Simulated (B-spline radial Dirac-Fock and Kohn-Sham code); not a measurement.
## Binding energies of Rn⁷⁸⁺

System: Rn⁷⁸⁺, configuration [He] 2s2 2p4; nuclear rms radius 5.6915 fm (A = 222).

Calculated with a radial finite-basis atomic code, using ΔSCF Dirac-Fock with Breit, self-energy and vacuum polarisation, finite nucleus, configuration average. No correlation. Energies are counted from the vacuum level.

All terms are in eV, carry their sign (relaxation lowers the binding energy) and add up to the binding energy; ⟨r⟩ is the mean radius of the orbital in the initial state.

| subshell | −ε (Koopmans) | relaxation | Gaunt | retardation | QED | binding energy | ⟨r⟩ (bohr) |
| --- | --- | --- | --- | --- | --- | --- | --- |
| K | 107808.0 | -19.79 | -362.76 | 23.87 | -203.63 | 107245.7 | 0.015 |
| L1 | 26023.4 | -2.11 | -42.54 | 2.89 | -34.28 | 25947.4 | 0.061 |
| L2,3 | 23607.0 | -2.57 | -53.52 | 10.39 | -4.17 | 23557.1 | 0.059 |

For the deepest level, K (1s), the Breit terms make up -0.316 % of the binding energy, QED -0.190 % and orbital relaxation -0.018 %.

Going to the tabulated ground configuration of the next ion removes an electron from L2,3 (2p), computed at 23557.1 eV. NIST lists 22600 ± 120 eV as the ionisation energy of this species (theoretical), -957.11 eV from the computed value. Where a p, d or f shell is open in either ion the computed value averages over both j values and all terms, while the table refers to the lowest levels; that difference holds spin-orbit splitting (largest in heavy or highly charged ions), term energies where several electrons share open shells, and correlation, and it can reach 10 % or more.
